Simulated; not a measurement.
Relaxation of RhCl porphine (C20H12ClN4Rh) with RKS r2SCAN-D4/def2-SVP.

```sh
$ dft run in.yaml --threads 2 --pin off --events-out ev --progress --plain --max-ram 22528MiB --backend cuda --devices 0, --max-vram 18GiB
```

```yaml
crystal:
  periodic: [false, false, false]
  atoms:
    - {symbol: C, position_ang: [4.295700, 0.153000, -0.087000]}
    - {symbol: C, position_ang: [3.992200, 1.544600, -0.071400]}
    - {symbol: C, position_ang: [2.623700, 1.704300, -0.080100]}
    - {symbol: C, position_ang: [1.923700, 2.920100, -0.086000]}
    - {symbol: C, position_ang: [0.536300, 3.072400, -0.078300]}
    - {symbol: C, position_ang: [-0.159200, 4.299300, -0.089000]}
    - {symbol: C, position_ang: [-1.525300, 4.007700, -0.074500]}
    - {symbol: C, position_ang: [-1.694600, 2.630300, -0.078800]}
    - {symbol: C, position_ang: [-2.920400, 1.937000, -0.062300]}
    - {symbol: C, position_ang: [-3.096700, 0.522300, -0.097900]}
    - {symbol: C, position_ang: [-4.285400, -0.156900, -0.072100]}
    - {symbol: C, position_ang: [-4.009400, -1.524500, -0.080100]}
    - {symbol: C, position_ang: [-2.628700, -1.687800, -0.094200]}
    - {symbol: C, position_ang: [-1.933400, -2.907900, -0.064900]}
    - {symbol: C, position_ang: [-0.547200, -3.091100, -0.088500]}
    - {symbol: C, position_ang: [0.167900, -4.296200, -0.069600]}
    - {symbol: C, position_ang: [1.507800, -4.005300, -0.072500]}
    - {symbol: C, position_ang: [1.682300, -2.625400, -0.070700]}
    - {symbol: C, position_ang: [2.911200, -1.919200, -0.059100]}
    - {symbol: C, position_ang: [3.083000, -0.542400, -0.090600]}
    - {symbol: N, position_ang: [2.042400, 0.410800, -0.084700]}
    - {symbol: N, position_ang: [0.411700, -2.029400, -0.093600]}
    - {symbol: N, position_ang: [-2.051200, -0.437100, -0.070900]}
    - {symbol: N, position_ang: [-0.412000, 2.051000, -0.083000]}
    - {symbol: H, position_ang: [5.278000, -0.270400, -0.083700]}
    - {symbol: H, position_ang: [4.748700, 2.303000, -0.065300]}
    - {symbol: H, position_ang: [2.531600, 3.817800, -0.085700]}
    - {symbol: H, position_ang: [0.277100, 5.290500, -0.083900]}
    - {symbol: H, position_ang: [-2.326000, 4.752900, -0.092000]}
    - {symbol: H, position_ang: [-3.811800, 2.539200, -0.091300]}
    - {symbol: H, position_ang: [-5.271200, 0.268400, -0.081400]}
    - {symbol: H, position_ang: [-4.769600, -2.314000, -0.082500]}
    - {symbol: H, position_ang: [-2.532400, -3.820600, -0.089700]}
    - {symbol: H, position_ang: [-0.292200, -5.297300, -0.085500]}
    - {symbol: H, position_ang: [2.322400, -4.745200, -0.076400]}
    - {symbol: H, position_ang: [3.838200, -2.524700, -0.087500]}
    - {symbol: Rh, position_ang: [0.018700, -0.010500, 0.376800]}
    - {symbol: Cl, position_ang: [-0.009600, 0.003500, 2.597400]}
basis:
  gaussian: {orbitals: def2-SVP, fitting: {mean_field: def2-universal-jkfit}}
hamiltonian: {xc: r2scan, dispersion: d4}
scf: {lower_state_search: "off"}
output: {orbitals: {seedname: orbitals}}
relax: {f_tol: 0.03, max_steps: 70}
```

Run time 48 s (2 threads of AMD EPYC 7R13 on a shared host and a share (18 GiB) of an NVIDIA H100 80GB HBM3).

Positions (Å) and forces (eV/Å) at steps 1, 2, 3, 4, 5, 6 of 6:

```xyz
38
step=1 energy=-42390.7683 eV
C     4.296    0.153   -0.087    0.257    2.911    0.012
C     3.992    1.545   -0.071    2.761   -2.621   -0.144
C     2.624    1.704   -0.080   -2.379   -1.510    0.101
C     1.924    2.920   -0.086   -0.175   -0.882    0.165
C     0.536    3.072   -0.078   -0.805   -1.180   -0.053
C    -0.159    4.299   -0.089   -1.683    0.717    0.087
C    -1.525    4.008   -0.074    0.878    2.698   -0.195
C    -1.695    2.630   -0.079    1.038   -2.224    0.213
C    -2.920    1.937   -0.062    1.177   -1.369   -0.251
C    -3.097    0.522   -0.098    3.436    0.911    0.581
C    -4.285   -0.157   -0.072   -1.984   -2.350   -0.241
C    -4.009   -1.524   -0.080   -2.576    0.620   -0.087
C    -2.629   -1.688   -0.094    1.727    0.536    0.440
C    -1.933   -2.908   -0.065    0.384    0.092   -0.251
C    -0.547   -3.091   -0.088    0.720    2.634    0.281
C     0.168   -4.296   -0.070    0.163   -1.700   -0.191
C     1.508   -4.005   -0.072    0.529   -2.412    0.001
C     1.682   -2.625   -0.071   -0.728    2.445    0.020
C     2.911   -1.919   -0.059   -0.432   -0.888   -0.189
C     3.083   -0.542   -0.091   -2.026    1.190    0.276
N     2.042    0.411   -0.085   -0.753    0.029    0.903
N     0.412   -2.029   -0.094   -0.347    0.091    1.100
N    -2.051   -0.437   -0.071    1.056    1.231    0.594
N    -0.412    2.051   -0.083    0.092   -1.289    1.031
H     5.278   -0.270   -0.084    0.692   -0.366   -0.056
H     4.749    2.303   -0.065    0.349    0.703   -0.048
H     2.532    3.818   -0.086    0.101    0.306    0.008
H     0.277    5.290   -0.084    0.184    0.213   -0.073
H    -2.326    4.753   -0.092    0.018   -0.120    0.003
H    -3.812    2.539   -0.091   -0.540    0.317    0.079
H    -5.271    0.268   -0.081   -0.540    0.355   -0.018
H    -4.770   -2.314   -0.083    0.229    0.031   -0.040
H    -2.532   -3.821   -0.090   -0.096   -0.017    0.089
H    -0.292   -5.297   -0.086    0.190    0.333   -0.002
H     2.322   -4.745   -0.076   -0.203    0.244   -0.022
H     3.838   -2.525   -0.087   -0.436    0.187    0.109
Rh    0.019   -0.011    0.377   -0.284    0.141   -5.013
Cl   -0.010    0.004    2.597    0.007   -0.006    0.780
38
step=2 energy=-42392.3081 eV
C     4.297    0.169   -0.083    0.185    1.335   -0.005
C     4.009    1.529   -0.075    1.332   -1.209   -0.060
C     2.606    1.677   -0.062   -1.429   -0.627    0.158
C     1.908    2.893   -0.072   -0.002   -0.374    0.090
C     0.519    3.052   -0.067   -0.096   -0.703    0.226
C    -0.171    4.304   -0.083   -0.814    0.253   -0.053
C    -1.521    4.021   -0.082    0.471    1.103   -0.056
C    -1.672    2.611   -0.060    0.464   -1.202    0.193
C    -2.890    1.917   -0.063    0.347   -0.536    0.023
C    -3.064    0.517   -0.062    1.716    0.454    0.168
C    -4.295   -0.168   -0.080   -0.814   -1.112   -0.037
C    -4.023   -1.521   -0.081   -1.014    0.513   -0.042
C    -2.611   -1.667   -0.064    0.981   -0.012    0.169
C    -1.917   -2.888   -0.066    0.052    0.079    0.013
C    -0.531   -3.065   -0.066    0.449    1.537    0.222
C     0.171   -4.303   -0.077    0.223   -0.620   -0.047
C     1.513   -4.020   -0.070    0.033   -1.034   -0.089
C     1.667   -2.609   -0.060   -0.359    1.329    0.211
C     2.888   -1.909   -0.063   -0.177   -0.325   -0.001
C     3.056   -0.523   -0.068   -1.235    0.293    0.205
N     2.014    0.407   -0.045    0.064    0.123    0.132
N     0.409   -2.014   -0.042   -0.244   -0.269    0.117
N    -2.023   -0.421   -0.044    0.231    0.609    0.177
N    -0.408    2.022   -0.035   -0.099   -0.367    0.080
H     5.286   -0.274   -0.092    0.141   -0.206   -0.033
H     4.758    2.313   -0.075   -0.022    0.328   -0.045
H     2.519    3.801   -0.085   -0.069   -0.011   -0.006
H     0.280    5.294   -0.092    0.148    0.004   -0.041
H    -2.329    4.755   -0.097   -0.059   -0.116   -0.013
H    -3.797    2.525   -0.085   -0.039   -0.005    0.016
H    -5.285    0.276   -0.090   -0.138    0.238   -0.030
H    -4.768   -2.319   -0.091    0.169   -0.075   -0.030
H    -2.522   -3.803   -0.084    0.033    0.125    0.011
H    -0.293   -5.293   -0.092    0.015    0.143   -0.017
H     2.327   -4.748   -0.081    0.003    0.118   -0.018
H     3.810   -2.513   -0.080   -0.290    0.134    0.018
Rh    0.005   -0.006    0.183   -0.167    0.093   -0.997
Cl   -0.009    0.003    2.499    0.008   -0.008   -0.612
38
step=3 energy=-42392.6832 eV
C     4.278    0.176   -0.077    0.143   -0.063    0.093
C     4.005    1.511   -0.077    0.239    0.088    0.109
C     2.574    1.647   -0.032   -0.268   -0.004   -0.255
C     1.888    2.855   -0.028    0.143    0.195   -0.016
C     0.508    3.013   -0.032    0.092   -0.088   -0.379
C    -0.177    4.281   -0.090   -0.021    0.038    0.209
C    -1.513    4.008   -0.077    0.005    0.095    0.056
C    -1.648    2.575   -0.034    0.067   -0.150   -0.262
C    -2.856    1.890   -0.033   -0.274    0.237   -0.012
C    -3.018    0.513   -0.041    0.251   -0.042   -0.102
C    -4.282   -0.172   -0.078   -0.200   -0.147    0.048
C    -4.011   -1.511   -0.083   -0.095    0.151    0.108
C    -2.578   -1.643   -0.041    0.165   -0.124   -0.159
C    -1.893   -2.854   -0.035   -0.192   -0.183   -0.014
C    -0.515   -3.016   -0.034    0.124    0.247   -0.272
C     0.173   -4.282   -0.073    0.042   -0.024    0.068
C     1.510   -4.008   -0.078   -0.071   -0.076    0.186
C     1.644   -2.574   -0.027   -0.040    0.139   -0.374
C     2.853   -1.890   -0.026    0.222   -0.072   -0.026
C     3.013   -0.510   -0.034   -0.224   -0.082   -0.235
N     1.980    0.403   -0.061    0.373    0.071    0.156
N     0.401   -1.982   -0.066   -0.022   -0.387    0.252
N    -1.986   -0.402   -0.052   -0.328   -0.007   -0.038
N    -0.404    1.982   -0.065   -0.115    0.341    0.228
H     5.263   -0.294   -0.098   -0.107   -0.090    0.005
H     4.733    2.324   -0.096   -0.165    0.061    0.002
H     2.496    3.767   -0.047   -0.067   -0.068    0.062
H     0.297    5.263   -0.115    0.088   -0.079    0.008
H    -2.334    4.725   -0.094   -0.071   -0.084   -0.009
H    -3.768    2.498   -0.049    0.092   -0.067    0.053
H    -5.266    0.297   -0.092    0.088    0.108   -0.008
H    -4.733   -2.327   -0.102    0.102   -0.093   -0.003
H    -2.499   -3.766   -0.055    0.039    0.072    0.058
H    -0.305   -5.261   -0.091   -0.083    0.020   -0.005
H     2.332   -4.721   -0.098    0.082    0.054    0.004
H     3.765   -2.494   -0.046   -0.051    0.023    0.071
Rh   -0.003    0.000    0.020    0.028   -0.009    0.642
Cl   -0.009    0.002    2.305    0.011   -0.001   -0.250
38
step=4 energy=-42392.7305 eV
C     4.281    0.175   -0.067    0.034   -0.016   -0.008
C     4.009    1.512   -0.066    0.064    0.015   -0.009
C     2.573    1.648   -0.062   -0.034   -0.007    0.055
C     1.889    2.857   -0.058    0.090    0.130    0.039
C     0.509    3.014   -0.065    0.003    0.002    0.122
C    -0.177    4.284   -0.065   -0.022   -0.025   -0.063
C    -1.514    4.011   -0.070    0.032    0.016    0.042
C    -1.649    2.575   -0.059    0.048   -0.019    0.019
C    -2.858    1.891   -0.052   -0.178    0.140    0.043
C    -3.017    0.512   -0.058    0.047   -0.046   -0.006
C    -4.285   -0.174   -0.072   -0.051   -0.064    0.033
C    -4.013   -1.512   -0.070   -0.007    0.105   -0.007
C    -2.577   -1.645   -0.061    0.018   -0.065    0.029
C    -1.893   -2.855   -0.055   -0.123   -0.117    0.044
C    -0.514   -3.014   -0.059    0.069    0.074    0.034
C     0.172   -4.283   -0.065    0.044    0.012    0.027
C     1.510   -4.011   -0.059   -0.071    0.024   -0.054
C     1.644   -2.574   -0.060   -0.027   -0.023    0.110
C     2.853   -1.891   -0.055    0.148   -0.041    0.049
C     3.012   -0.510   -0.062   -0.050   -0.014    0.058
N     1.984    0.404   -0.067    0.183    0.032   -0.145
N     0.401   -1.985   -0.065    0.014   -0.195   -0.160
N    -1.989   -0.402   -0.068   -0.154   -0.023   -0.090
N    -0.405    1.986   -0.066   -0.046    0.192   -0.157
H     5.261   -0.305   -0.074   -0.070   -0.061    0.002
H     4.727    2.333   -0.073   -0.108    0.040    0.001
H     2.494    3.768   -0.042   -0.036   -0.037   -0.022
H     0.305    5.262   -0.072    0.057   -0.053   -0.003
H    -2.341    4.722   -0.080   -0.046   -0.056    0.007
H    -3.770    2.497   -0.037    0.048   -0.035   -0.020
H    -5.265    0.305   -0.081    0.064    0.069    0.002
H    -4.727   -2.336   -0.079    0.068   -0.061   -0.003
H    -2.498   -3.766   -0.041    0.024    0.036   -0.019
H    -0.313   -5.259   -0.074   -0.057    0.016    0.006
H     2.338   -4.720   -0.061    0.046    0.046   -0.004
H     3.765   -2.495   -0.037   -0.026    0.013   -0.026
Rh   -0.003    0.001    0.030    0.005   -0.004    0.080
Cl   -0.003    0.002    2.297    0.000   -0.001   -0.005
38
step=5 energy=-42392.7418 eV
C     4.282    0.174   -0.063    0.009    0.063    0.006
C     4.010    1.513   -0.063    0.049   -0.062    0.004
C     2.575    1.649   -0.065   -0.011   -0.013    0.005
C     1.891    2.860   -0.056    0.030    0.029    0.014
C     0.509    3.016   -0.067   -0.004   -0.010    0.016
C    -0.176    4.285   -0.066   -0.052   -0.001    0.007
C    -1.515    4.013   -0.064    0.043    0.031   -0.005
C    -1.650    2.577   -0.065    0.020   -0.020    0.023
C    -2.861    1.894   -0.054   -0.049    0.029    0.018
C    -3.019    0.512   -0.065    0.034   -0.011   -0.010
C    -4.287   -0.174   -0.066   -0.018   -0.062    0.008
C    -4.014   -1.513   -0.067   -0.028    0.073    0.013
C    -2.578   -1.647   -0.066    0.010   -0.017   -0.012
C    -1.895   -2.858   -0.056   -0.036   -0.033    0.018
C    -0.514   -3.016   -0.065    0.020    0.045    0.023
C     0.172   -4.284   -0.060    0.039   -0.013   -0.004
C     1.511   -4.012   -0.059   -0.044   -0.010    0.005
C     1.645   -2.576   -0.063   -0.004   -0.004    0.013
C     2.856   -1.893   -0.053    0.040   -0.012    0.018
C     3.014   -0.511   -0.064   -0.027    0.004    0.008
N     1.987    0.405   -0.084    0.031    0.008   -0.022
N     0.402   -1.989   -0.083    0.003   -0.038   -0.039
N    -1.992   -0.403   -0.086   -0.027    0.004   -0.004
N    -0.406    1.990   -0.084   -0.008    0.032   -0.040
H     5.258   -0.312   -0.063   -0.029   -0.040    0.000
H     4.721    2.340   -0.063   -0.053    0.033    0.000
H     2.495    3.771   -0.036   -0.010   -0.007   -0.008
H     0.312    5.260   -0.068    0.034   -0.023    0.002
H    -2.345    4.719   -0.063   -0.024   -0.033   -0.001
H    -3.772    2.498   -0.034    0.010   -0.009   -0.007
H    -5.263    0.311   -0.067    0.031    0.043    0.001
H    -4.722   -2.341   -0.070    0.040   -0.034    0.001
H    -2.499   -3.769   -0.035    0.008    0.009   -0.007
H    -0.318   -5.258   -0.059   -0.028    0.015   -0.001
H     2.341   -4.717   -0.058    0.021    0.029    0.001
H     3.767   -2.496   -0.030   -0.010    0.004   -0.009
Rh   -0.002    0.001    0.017   -0.005    0.000   -0.067
Cl   -0.003    0.001    2.281   -0.001    0.000    0.029
38
step=6 energy=-42392.7453 eV
C     4.282    0.174   -0.057   -0.002   -0.004    0.001
C     4.010    1.513   -0.058   -0.003    0.001    0.000
C     2.574    1.648   -0.070    0.005    0.000   -0.002
C     1.891    2.859   -0.058    0.000    0.002   -0.003
C     0.509    3.015   -0.072   -0.002    0.006    0.001
C    -0.176    4.284   -0.061    0.002   -0.001    0.001
C    -1.515    4.012   -0.060    0.000   -0.002    0.001
C    -1.650    2.576   -0.071    0.000    0.009   -0.002
C    -2.861    1.894   -0.057   -0.001    0.001   -0.003
C    -3.017    0.512   -0.071   -0.007   -0.002    0.000
C    -4.286   -0.173   -0.060    0.001   -0.001    0.000
C    -4.014   -1.512   -0.061    0.001   -0.001    0.000
C    -2.578   -1.647   -0.072   -0.009    0.000    0.000
C    -1.895   -2.858   -0.057   -0.003    0.000   -0.003
C    -0.514   -3.014   -0.070    0.005   -0.006   -0.001
C     0.172   -4.283   -0.056   -0.003    0.003    0.001
C     1.510   -4.011   -0.055    0.002    0.001    0.000
C     1.645   -2.575   -0.068   -0.001   -0.005   -0.001
C     2.857   -1.893   -0.054    0.001   -0.003   -0.003
C     3.012   -0.511   -0.069    0.006    0.005    0.000
N     1.987    0.405   -0.098   -0.002    0.001    0.008
N     0.402   -1.989   -0.098   -0.001    0.003    0.008
N    -1.991   -0.404   -0.099    0.003    0.000    0.007
N    -0.407    1.990   -0.100   -0.001   -0.003    0.008
H     5.252   -0.322   -0.050   -0.001   -0.001    0.002
H     4.710    2.348   -0.052   -0.003    0.000    0.002
H     2.494    3.770   -0.033    0.000   -0.001    0.001
H     0.320    5.255   -0.055    0.001   -0.001    0.002
H    -2.350    4.712   -0.054    0.001   -0.002    0.002
H    -3.772    2.497   -0.032    0.003   -0.002    0.001
H    -5.256    0.323   -0.055    0.003    0.001    0.003
H    -4.714   -2.347   -0.056    0.002    0.000    0.003
H    -2.499   -3.769   -0.032    0.001    0.001    0.001
H    -0.325   -5.254   -0.050    0.000    0.001    0.002
H     2.346   -4.711   -0.048    0.000    0.002    0.002
H     3.768   -2.496   -0.027   -0.001    0.000    0.001
Rh   -0.002    0.001   -0.001    0.004   -0.002   -0.027
Cl   -0.001    0.001    2.267   -0.001    0.000   -0.011
```

In the def2 sets Rh takes a core potential; there is no spin–orbit coupling. Single mean-field runs in def2-SVP are fitted with def2-universal-jkfit. The restricted singlet is unstable towards broken spin symmetry in Hartree–Fock (as tested in another run); at r2SCAN-D4/def2-SVP this wasn't settled.
